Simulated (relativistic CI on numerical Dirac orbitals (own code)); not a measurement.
**Sensitivity of the levels of Ra LXXV to α and to the nuclear radius**

Computed by Dirac-Coulomb-Breit CI, separate exchange-only KLI orbitals for each configuration, derivatives by finite differences, unscaled Slater integrals, QED left out (own radial code, finite nucleus).

Configurations in the expansion (outside the closed core [Ne]): 3s2 3p2, 3s2 3p 3d, 3s 3p3, 3s2 3d2, 3p4, 3s 3p2 3d, 3p2 3d2, 3s 3p 3d2. Levels of other configurations are missing.

With x = (α/α₀)² − 1 an excitation energy changes as ω = ω₀ + qx; K = 2q/ω₀ is the relative enhancement. Terms are leading LS components, so labels can repeat. The field-shift factor is F = δν/δ⟨r²⟩ for the transition from the lowest level.

Lowest level 3s2 3p2 3P_0.

```tsv
Level	ω₀ (cm⁻¹)	q (cm⁻¹)	K	F (GHz/fm²)
3s2 3p2 3P_1	6624886	9.105e+06	2.75	-3200
3s2 3p2 1D_2	6715732	9.094e+06	2.71	-3220
3s 3p3 3P°_2	8526006	9.77e+06	2.29	-31100
3s 3p3 3D°_1	8772722	9.637e+06	2.2	-23900
3s2 3p 3d 3F°_2	8861234	9.254e+06	2.09	-3490
3s2 3p 3d 3D°_1	9374896	9.509e+06	2.03	-11200
3s2 3p 3d 3P°_2	10522097	1.081e+07	2.05	-3410
3s2 3p 3d 3F°_3	10542585	1.082e+07	2.05	-3030
3s 3p2 3d 3D_1	10798359	9.952e+06	1.84	-31700
3s 3p2 3d 3D_2	10876514	9.968e+06	1.83	-31700
3s 3p2 3d 3D_3	12415189	1.15e+07	1.85	-31600
3s 3p2 3d 3F_2	12560374	1.153e+07	1.84	-31800
3s2 3p2 3P_2	13419479	1.824e+07	2.72	-6700
3s2 3p2 1S_0	13625146	1.825e+07	2.68	-6700
3s 3p3 3D°_2	15038193	1.882e+07	2.5	-33600
3s 3p3 3D°_3	15244642	1.884e+07	2.47	-33500
3s 3p3 3P°_0	15334002	1.877e+07	2.45	-29500
3s 3p3 1D°_2	15481317	1.868e+07	2.41	-23800
3s 3p3 3P°_1	15507504	1.876e+07	2.42	-27500
3s 3p3 3S°_1	15639092	1.89e+07	2.42	-34500
3s2 3p 3d 3F°_3	15885788	1.843e+07	2.32	-7370
3s2 3p 3d 3P°_1	15976325	1.86e+07	2.33	-14200
3s2 3p 3d 3P°_0	15976773	1.856e+07	2.32	-11800
```

At this charge energies of transitions that change n are usually good to better than 1 %, and those within a shell (Δn = 0) to a few per cent.
